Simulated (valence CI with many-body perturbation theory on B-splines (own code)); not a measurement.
**E1 transitions of Lv¹⁰⁹⁺**

Level of theory: valence CI with perturbative core correlation (CI+MBPT): five valence electrons over a frozen Dirac-Fock core [He], a basis of 9 s, 9 p, 8 d, 6 f, 3 g, 1 h functions for each j, with the one-electron correlation potential Σ1 (screened to all orders), the two-electron term Σ2, the three-electron term Σ3, Breit, model QED; selected single and double excitations, second order for the rest (own B-spline code, finite nucleus).

No measured spectrum was set against this ion. As an estimate, large intervals hold to a few tenths of a per cent, small ones and those within an open d or f shell to about a per cent. Among the levels kept, up to 1400 cm⁻¹ of a level comes from second order outside the variational space, and about a tenth of that is noise between levels of different J, which matters for small intervals. The start configuration was taken from a lighter ion of the sequence.

Lines 151 to 200 of 232 in falling wavelength, among levels below 297110 × 10³ cm⁻¹, chosen from the strongest by gf and those to the six lowest levels. Wavelengths and rates use the calculated energies. Electric multipoles are in the length gauge, E1 and E2 with the static RPA response of the core. Weak lines are less certain than strong ones. Lines between different terms over intervals too small for the method are left out, as are lines whose strength nearly cancels. The highest levels of a list are the least certain.

Levels are named by their leading jj configuration (3d3/2^4 stands for four electrons in 3d with j = 3/2), which in mixed levels can hold well under half, so a name can repeat and another be missing. Letters in brackets count levels of one name in rising energy.

| λ vac (Å) | Upper | Lower | A (s⁻¹) | S (a.u.) |
| --- | --- | --- | --- | --- |
| 0.8581 | (2s 2p1/2^2 2p3/2^2) J=3/2 | (2s^2 2p1/2^2 2p3/2) J=3/2 | 2.96e+15 | 3.69e-03 |
| 0.8579 | (2s 2p1/2^2 2p3/2 3s) J=3/2 [b] | (2s^2 2p1/2^2 3s) J=1/2 | 1.79e+15 | 2.23e-03 |
| 0.8538 | (2s 2p1/2 2p3/2^3) J=3/2 [b] | (2s^2 2p1/2 2p3/2^2) J=5/2 | 2.37e+15 | 2.92e-03 |
| 0.8533 | (2s 2p1/2 2p3/2^3) J=3/2 [b] | (2s^2 2p1/2 2p3/2^2) J=3/2 | 1.56e+14 | 1.92e-04 |
| 0.8530 | (2s 2p1/2 2p3/2^3) J=1/2 | (2s^2 2p1/2 2p3/2^2) J=3/2 | 2.52e+15 | 1.54e-03 |
| 0.8488 | (2p1/2^2 2p3/2^3) J=3/2 | (2s 2p1/2^2 2p3/2^2) J=5/2 | 7.62e+14 | 9.20e-04 |
| 0.7842 | (2s^2 2p1/2^2 5s) J=1/2 | (2s^2 2p1/2^2 3p1/2) J=1/2 | 6.95e+13 | 3.31e-05 |
| 0.7741 | (2s^2 2p1/2^2 5p1/2) J=1/2 | (2s^2 2p1/2^2 3s) J=1/2 | 3.97e+14 | 1.82e-04 |
| 0.7399 | (2s^2 2p1/2^2 4p1/2) J=1/2 | (2s 2p1/2^2 2p3/2^2) J=1/2 | 8.23e+10 | 3.29e-08 |
| 0.7148 | (2s^2 2p1/2^2 4s) J=1/2 | (2s^2 2p1/2 2p3/2^2) J=1/2 | 8.78e+09 | 3.17e-09 |
| 0.7094 | (2s^2 2p1/2^2 4s) J=1/2 | (2s^2 2p1/2 2p3/2^2) J=3/2 | 2.40e+10 | 8.45e-09 |
| 0.6734 | (2s^2 2p1/2^2 4p3/2) J=3/2 | (2s 2p1/2^2 2p3/2^2) J=1/2 | 2.34e+11 | 1.41e-07 |
| 0.6656 | (2s^2 2p1/2^2 4p3/2) J=3/2 | (2s 2p1/2^2 2p3/2^2) J=5/2 | 6.24e+11 | 3.63e-07 |
| 0.6590 | (2s^2 2p1/2^2 4f5/2) J=5/2 | (2s 2p1/2^2 2p3/2^2) J=3/2 | 2.04e+11 | 1.73e-07 |
| 0.6514 | (2s^2 2p1/2^2 4f5/2) J=5/2 | (2s 2p1/2^2 2p3/2^2) J=5/2 | 1.44e+10 | 1.18e-08 |
| 0.6484 | (2s^2 2p1/2^2 4d3/2) J=3/2 | (2s^2 2p1/2 2p3/2^2) J=1/2 | 1.77e+08 | 9.53e-11 |
| 0.6464 | (2s^2 2p1/2^2 4f7/2) J=7/2 | (2s 2p1/2^2 2p3/2^2) J=5/2 | 2.37e+11 | 2.53e-07 |
| 0.6442 | (2s^2 2p1/2^2 4d3/2) J=3/2 | (2s^2 2p1/2 2p3/2^2) J=5/2 | 1.66e+10 | 8.77e-09 |
| 0.6440 | (2s^2 2p1/2^2 4d3/2) J=3/2 | (2s^2 2p1/2 2p3/2^2) J=3/2 | 1.29e+09 | 6.78e-10 |
| 0.6377 | (2s^2 2p1/2 2p3/2 3p1/2) J=1/2 | (2s 2p1/2^2 2p3/2^2) J=3/2 | 1.31e+12 | 3.34e-07 |
| 0.6376 | (2s^2 2p1/2 2p3/2 3p1/2) J=5/2 | (2s 2p1/2^2 2p3/2^2) J=3/2 | 1.97e+11 | 1.51e-07 |
| 0.6375 | (2s^2 2p1/2 2p3/2 3p1/2) J=1/2 | (2s 2p1/2^2 2p3/2^2) J=1/2 | 2.00e+11 | 5.10e-08 |
| 0.6375 | (2s^2 2p1/2 2p3/2 3p1/2) J=3/2 [a] | (2s 2p1/2^2 2p3/2^2) J=1/2 | 4.05e+11 | 2.07e-07 |
| 0.6334 | (2s^2 2p1/2^2 4d5/2) J=5/2 | (2s^2 2p1/2 2p3/2^2) J=5/2 | 6.78e+10 | 5.10e-08 |
| 0.6332 | (2s^2 2p1/2^2 4d5/2) J=5/2 | (2s^2 2p1/2 2p3/2^2) J=3/2 | 8.20e+10 | 6.17e-08 |
| 0.6332 | (2s^2 2p1/2 2p3/2 3p1/2) J=3/2 [b] | (2s 2p1/2^2 2p3/2^2) J=3/2 | 3.22e+13 | 1.61e-05 |
| 0.6330 | (2s^2 2p1/2 2p3/2 3p1/2) J=3/2 [b] | (2s 2p1/2^2 2p3/2^2) J=1/2 | 1.58e+13 | 7.92e-06 |
| 0.6305 | (2s^2 2p1/2 2p3/2 3p1/2) J=3/2 [a] | (2s 2p1/2^2 2p3/2^2) J=5/2 | 6.25e+11 | 3.09e-07 |
| 0.6305 | (2s^2 2p1/2 2p3/2 3p1/2) J=5/2 | (2s 2p1/2^2 2p3/2^2) J=5/2 | 1.35e+12 | 1.00e-06 |
| 0.6268 | (2s 2p1/2^2 2p3/2 3s) J=5/2 | (2s 2p1/2^2 2p3/2^2) J=3/2 | 8.66e+13 | 6.31e-05 |
| 0.6261 | (2s^2 2p1/2 2p3/2 3p1/2) J=3/2 [b] | (2s 2p1/2^2 2p3/2^2) J=5/2 | 2.26e+13 | 1.09e-05 |
| 0.6246 | (2s 2p1/2^2 2p3/2 3s) J=3/2 [a] | (2s 2p1/2^2 2p3/2^2) J=3/2 | 1.60e+14 | 7.68e-05 |
| 0.6245 | (2s 2p1/2^2 2p3/2 3s) J=3/2 [a] | (2s 2p1/2^2 2p3/2^2) J=1/2 | 8.65e+14 | 4.16e-04 |
| 0.6219 | (2s^2 2p1/2 2p3/2 3s) J=3/2 [a] | (2s^2 2p1/2 2p3/2^2) J=1/2 | 2.93e+12 | 1.39e-06 |
| 0.6213 | (2s^2 2p1/2 2p3/2 3s) J=1/2 | (2s^2 2p1/2 2p3/2^2) J=1/2 | 8.92e+14 | 2.11e-04 |
| 0.6211 | (2s^2 2p1/2 2p3/2 3s) J=3/2 [b] | (2s^2 2p1/2 2p3/2^2) J=1/2 | 8.87e+14 | 4.20e-04 |
| 0.6206 | (2s 2p1/2^2 2p3/2 3s) J=1/2 | (2s 2p1/2^2 2p3/2^2) J=3/2 | 2.22e+15 | 5.24e-04 |
| 0.6205 | (2s 2p1/2^2 2p3/2 3s) J=1/2 | (2s 2p1/2^2 2p3/2^2) J=1/2 | 9.06e+14 | 2.14e-04 |
| 0.6199 | (2s 2p1/2^2 2p3/2 3s) J=5/2 | (2s 2p1/2^2 2p3/2^2) J=5/2 | 1.25e+15 | 8.83e-04 |
| 0.6197 | (2s^2 2p1/2^2 3s) J=1/2 | (2s^2 2p1/2^2 2p3/2) J=3/2 | 2.65e+15 | 6.22e-04 |
| 0.6196 | (2s 2p1/2^2 2p3/2 3s) J=3/2 [b] | (2s 2p1/2^2 2p3/2^2) J=3/2 | 1.20e+15 | 5.65e-04 |
| 0.6195 | (2s 2p1/2^2 2p3/2 3s) J=3/2 [b] | (2s 2p1/2^2 2p3/2^2) J=1/2 | 7.21e+11 | 3.38e-07 |
| 0.6180 | (2s^2 2p1/2 2p3/2 3s) J=3/2 [a] | (2s^2 2p1/2 2p3/2^2) J=5/2 | 2.00e+14 | 9.31e-05 |
| 0.6178 | (2s^2 2p1/2 2p3/2 3s) J=5/2 | (2s^2 2p1/2 2p3/2^2) J=5/2 | 1.25e+15 | 8.70e-04 |
| 0.6178 | (2s^2 2p1/2 2p3/2 3s) J=3/2 [a] | (2s^2 2p1/2 2p3/2^2) J=3/2 | 1.14e+15 | 5.31e-04 |
| 0.6177 | (2s 2p1/2^2 2p3/2 3s) J=3/2 [a] | (2s 2p1/2^2 2p3/2^2) J=5/2 | 2.02e+15 | 9.41e-04 |
| 0.6176 | (2s^2 2p1/2 2p3/2 3s) J=5/2 | (2s^2 2p1/2 2p3/2^2) J=3/2 | 8.86e+13 | 6.18e-05 |
| 0.6172 | (2s^2 2p1/2 2p3/2 3s) J=3/2 [b] | (2s^2 2p1/2 2p3/2^2) J=5/2 | 1.93e+15 | 8.98e-04 |
| 0.6172 | (2s^2 2p1/2 2p3/2 3s) J=1/2 | (2s^2 2p1/2 2p3/2^2) J=3/2 | 2.22e+15 | 5.14e-04 |
| 0.6170 | (2s^2 2p1/2 2p3/2 3s) J=3/2 [b] | (2s^2 2p1/2 2p3/2^2) J=3/2 | 2.86e+14 | 1.32e-04 |

Cost: the run behind this needed 2.6 min of wall time on one thread of AMD EPYC 7R43 (Zen 3). The host was shared, so the time is rough.
